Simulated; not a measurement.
Consider the ligand exchange at a Ga–C bond: `[CH3][Ga]([Cl])[SeH]` + HCl → `[Cl][Ga]([Cl])[SeH]` + CH₄.

Program: an electronic-structure code. Geometries: PBE0-D4/def2-TZVP. ΔE: electronic, gas phase. CBS: MP2 limit from def2 TZ/QZ plus the TZ coupled-cluster correction, frozen cores. This one scheme is used for every species. Functionals use def2-TZVPP. For Ga, Se outer-core shells are correlated without core-valence functions, which leaves a few kJ/mol of doubt a bond. Scalar relativity is left out up to krypton. One conformer a species, not always the lowest.

```
               species  B2PLYP energy (Eh)
`[CH3][Ga]([Cl])[SeH]`         -4826.34768
                   HCl          -460.68739
 `[Cl][Ga]([Cl])[SeH]`         -5246.59405
                   CH₄           -40.48716
```

Work out ΔE.

ΔE = (-5246.59405) + (-40.48716) − (-4826.34768) − (-460.68739) = -0.04614 Eh = -121.1 kJ/mol. CCSD(T)/CBS gives -113.1 kJ/mol.

Largest T1 diagnostic among the species: 0.011.

At CCSD(T), def2-SVP lies −16.2 kJ/mol from the extrapolated value and def2-TZVPP −2.1 kJ/mol. Leaving LDA and LC-ωPBE aside and taking each functional with its dispersion term where it has one, the values, not all of them listed here, spread over 13.1 kJ/mol, from BHLYP-D4 to PBE-D4. LDA lies +7.6 kJ/mol from PBE without D4.

Wall-clock times of runs on species here (2 to 8 atoms): PBE-D4/def2-TZVPP single point (4 runs), 0.25 to 1.8 s each; PBE0-D4/def2-TZVP vibrational analysis (4 runs), 1.5 s to 1.7 min each. They ran on 2 to 4 threads of Arm Neoverse V2 or Intel Xeon Platinum 8488C (where recorded). Some hosts were shared, and the program was a development build.
